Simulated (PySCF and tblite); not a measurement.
C7H7N, numbered as in [CH2:1]=[CH:2][c:3]1[cH:4][cH:5][cH:6][cH:7][n:8]1.

First level. The ensemble was built from 90 distance-geometry starts (ETKDG and KDG, MMFF94s, GFN2-xTB) and rests on PBE0-D3(BJ)/def2-SVP geometries. Energies: CAM-B3LYP-D3(BJ)/def2-TZVP (IEF-PCM, chloroform), with GFN2-xTB thermal terms (modes under about 100 cm⁻¹ blended into free rotors). Symmetry numbers and mirror images are counted. Conformers within 3 kcal/mol (GFN2-xTB free energy) were kept, 8 at most. GIAO shieldings: wB97X-D/pcSseg-1 (IEF-PCM, chloroform). Shifts are against TMS (¹H), TMS (¹³C), NH3 (¹⁵N) at the same level; of two unlike H on one atom, a is the less shielded. Programs: PySCF with density fitting and tblite.

It gives, at 298.15 K, with 2 conformers (largest weight 65 %): ¹H: 8.74 (H7, 1H), 7.98 (H5, 1H), 7.55 (H4, 1H), 7.33 (H6, 1H), 7.07 (H1a, 1H), 6.93 (H2, 1H), 6.00 (H1b, 1H) ppm. ¹³C: 161.6 (C3), 157.5 (C7), 146.4 (C2), 145.9 (C5), 129.9 (C6), 128.7 (C1), 128.4 (C4) ppm. ¹⁵N: 341.8 (N8) ppm.

Second level: PBE0-D3(BJ)/def2-SVP geometries, energies HF-D3(BJ)/6-311G**, shieldings KT2/pcSseg-1, on up to 4 of the same conformers.

How do the averaged shifts change?


```csv
signal,first,second,change (ppm)
H1a,7.07,6.92,-0.15
H1b,6.00,5.48,-0.52
H2,6.93,6.42,-0.51
H4,7.55,6.75,-0.80
H5,7.98,7.31,-0.67
H6,7.33,6.67,-0.67
H7,8.74,8.35,-0.39
C1,128.7,116.7,-12.0
C2,146.4,134.5,-11.8
C3,161.6,148.1,-13.5
C4,128.4,117.1,-11.3
C5,145.9,129.9,-16.0
C6,129.9,117.2,-12.7
C7,157.5,143.6,-13.9
N8,341.8,318.5,-23.3
```

The largest weight becomes 84 %.

Unscaled ¹⁵N shifts at such levels can be off by tens of ppm; differences between conformers or isomers are more reliable. Shifts are unscaled: against experiment ¹³C can be off by 15 ppm or more and ¹H by 0.8 ppm.


¹⁵N shifts are against a computed isolated NH3 molecule, about 20 ppm from the liquid.
